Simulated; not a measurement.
Born–Oppenheimer molecular dynamics of ClFH7NOSi (12 atoms, charge 0, multiplicity 1). It starts from a rough guess of a transition structure, not a stationary point.

Level of theory: UKS PBE0/STO-3G.

| Quantity | Value |
| --- | --- |
| ensemble | NVE (velocity Verlet) |
| time step | 0.5 fs |
| steps asked | 134 |
| starting velocities drawn for | 100 K |
| seed | 817195 |

Frames 5 fs apart, positions in Å.

Velocities at 5.0 fs (Å/ps):

```
Si -0.21 -3.31 6.60
F 2.16 4.45 4.43
H -11.65 -3.35 -34.28
H 6.46 -1.44 -17.70
Cl 0.09 2.00 -0.30
H -2.48 -21.88 10.05
N 0.77 -7.37 -4.68
H -11.17 17.33 -17.48
O -2.02 2.18 -5.93
H -15.21 -0.52 -0.43
H 8.86 9.39 -7.34
H 8.58 6.42 -30.47
```

```xyz
12
Properties=species:S:1:pos:R:3 time_fs=5.0 energy_less_start_eV=-0.330 T=354
Si -0.088 0.057 -1.471
F -0.099 -1.604 -0.377
H 1.215 -0.414 -1.938
H -1.500 -0.279 -1.674
Cl -0.066 1.865 -2.535
H 0.174 -0.053 1.429
N 0.090 0.976 0.405
H 0.159 -1.481 0.770
O 0.343 -1.074 1.923
H 0.928 1.679 0.411
H -0.768 1.632 0.626
H -0.652 -1.204 2.318
12
Properties=species:S:1:pos:R:3 time_fs=10.0 energy_less_start_eV=-0.956 T=836
Si -0.087 0.039 -1.418
F -0.087 -1.573 -0.356
H 1.101 -0.455 -2.105
H -1.435 -0.304 -1.796
Cl -0.066 1.878 -2.538
H 0.251 -0.050 1.434
N 0.087 0.929 0.372
H 0.127 -1.428 0.668
O 0.325 -1.059 1.882
H 0.848 1.613 0.372
H -0.668 1.587 0.511
H -0.598 -1.198 2.199
12
Properties=species:S:1:pos:R:3 time_fs=15.0 energy_less_start_eV=-1.150 T=985
Si -0.084 0.018 -1.342
F -0.075 -1.530 -0.352
H 0.946 -0.549 -2.190
H -1.374 -0.373 -1.906
Cl -0.066 1.895 -2.541
H 0.311 0.040 1.385
N 0.086 0.859 0.319
H 0.200 -1.423 0.800
O 0.308 -1.040 1.821
H 0.931 1.524 0.249
H -0.772 1.539 0.365
H -0.638 -1.177 2.187
12
Properties=species:S:1:pos:R:3 time_fs=20.0 energy_less_start_eV=-0.779 T=698
Si -0.083 -0.015 -1.274
F -0.064 -1.485 -0.358
H 0.890 -0.621 -2.165
H -1.333 -0.398 -1.879
Cl -0.065 1.913 -2.538
H 0.189 -0.007 1.250
N 0.088 0.811 0.262
H 0.202 -1.506 0.712
O 0.297 -1.008 1.774
H 0.911 1.417 0.124
H -0.723 1.419 0.286
H -0.654 -1.105 2.199
12
Properties=species:S:1:pos:R:3 time_fs=25.0 energy_less_start_eV=-0.531 T=508
Si -0.087 -0.055 -1.249
F -0.054 -1.468 -0.372
H 0.984 -0.602 -2.051
H -1.417 -0.366 -1.725
Cl -0.064 1.925 -2.526
H 0.136 -0.060 1.172
N 0.095 0.794 0.214
H 0.148 -1.502 0.771
O 0.284 -0.978 1.748
H 0.909 1.450 0.114
H -0.713 1.486 0.315
H -0.573 -1.084 2.172
12
Properties=species:S:1:pos:R:3 time_fs=30.0 energy_less_start_eV=-0.837 T=745
Si -0.096 -0.092 -1.278
F -0.048 -1.497 -0.380
H 1.159 -0.492 -1.944
H -1.542 -0.281 -1.539
Cl -0.062 1.931 -2.507
H 0.240 0.138 1.173
N 0.100 0.840 0.201
H 0.111 -1.476 0.794
O 0.278 -0.960 1.742
H 0.941 1.473 0.194
H -0.665 1.532 0.367
H -0.640 -1.128 2.279
12
Properties=species:S:1:pos:R:3 time_fs=35.0 energy_less_start_eV=-1.012 T=879
Si -0.108 -0.112 -1.341
F -0.046 -1.563 -0.386
H 1.232 -0.356 -1.854
H -1.544 -0.189 -1.419
Cl -0.061 1.927 -2.481
H 0.241 0.124 1.240
N 0.117 0.929 0.226
H 0.094 -1.394 0.777
O 0.266 -0.941 1.765
H 0.984 1.485 0.193
H -0.677 1.575 0.372
H -0.530 -1.085 2.275
12
Properties=species:S:1:pos:R:3 time_fs=40.0 energy_less_start_eV=-0.865 T=765
Si -0.115 -0.103 -1.399
F -0.045 -1.641 -0.398
H 1.230 -0.347 -1.855
H -1.570 -0.199 -1.460
Cl -0.062 1.916 -2.453
H 0.142 0.123 1.236
N 0.140 0.995 0.265
H 0.083 -1.399 0.749
O 0.272 -0.914 1.792
H 1.016 1.596 0.113
H -0.680 1.702 0.311
H -0.611 -1.033 2.344
12
Properties=species:S:1:pos:R:3 time_fs=45.0 energy_less_start_eV=-0.816 T=727
Si -0.117 -0.070 -1.429
F -0.048 -1.708 -0.415
H 1.190 -0.492 -1.979
H -1.548 -0.321 -1.650
Cl -0.065 1.899 -2.425
H 0.192 0.215 1.256
N 0.149 1.034 0.283
H 0.091 -1.472 0.786
O 0.270 -0.883 1.812
H 0.952 1.638 0.083
H -0.564 1.754 0.232
H -0.621 -0.985 2.304
12
Properties=species:S:1:pos:R:3 time_fs=50.0 energy_less_start_eV=-0.693 T=632
Si -0.111 -0.035 -1.432
F -0.051 -1.748 -0.426
H 0.999 -0.640 -2.150
H -1.416 -0.465 -1.908
Cl -0.068 1.881 -2.398
H 0.297 0.172 1.303
N 0.152 1.038 0.269
H 0.129 -1.426 0.789
O 0.262 -0.848 1.812
H 1.055 1.613 0.082
H -0.634 1.810 0.207
H -0.622 -0.934 2.239
12
Properties=species:S:1:pos:R:3 time_fs=55.0 energy_less_start_eV=-0.303 T=333
Si -0.100 -0.015 -1.414
F -0.053 -1.748 -0.419
H 0.832 -0.691 -2.304
H -1.286 -0.538 -2.092
Cl -0.073 1.868 -2.376
H 0.235 0.158 1.275
N 0.153 1.019 0.229
H 0.122 -1.411 0.590
O 0.265 -0.821 1.795
H 1.033 1.505 0.091
H -0.570 1.708 0.243
H -0.734 -0.841 2.192
12
Properties=species:S:1:pos:R:3 time_fs=60.0 energy_less_start_eV=-0.633 T=589
Si -0.090 -0.014 -1.394
F -0.054 -1.715 -0.412
H 0.861 -0.631 -2.304
H -1.278 -0.502 -2.037
Cl -0.077 1.863 -2.361
H 0.188 0.164 1.223
N 0.154 0.953 0.177
H 0.115 -1.401 0.729
O 0.252 -0.806 1.763
H 1.072 1.515 0.065
H -0.591 1.760 0.248
H -0.649 -0.795 2.086
```

Of the whole run (67 fs, mean temperature of the second half 701 K): The conserved energy stayed within 0.63 meV per atom of its start (net change -0.55 meV per atom), so the integration is sound. The system heated up, since it started high on the potential surface and ran downhill. A run of 0.067 ps of so small a system gives no equilibrium averages. The orbitals stay closed-shell, which can raise the energy where a bond breaks towards radicals; this wasn't checked here. Limits of this set-up: minimal basis.

The run took 12 min on 1 thread of Intel(R) Xeon(R) Platinum 8259CL CPU @ 2.50GHz (Skylake/Cascade Lake) (shared host), peak memory 0.17 GiB.
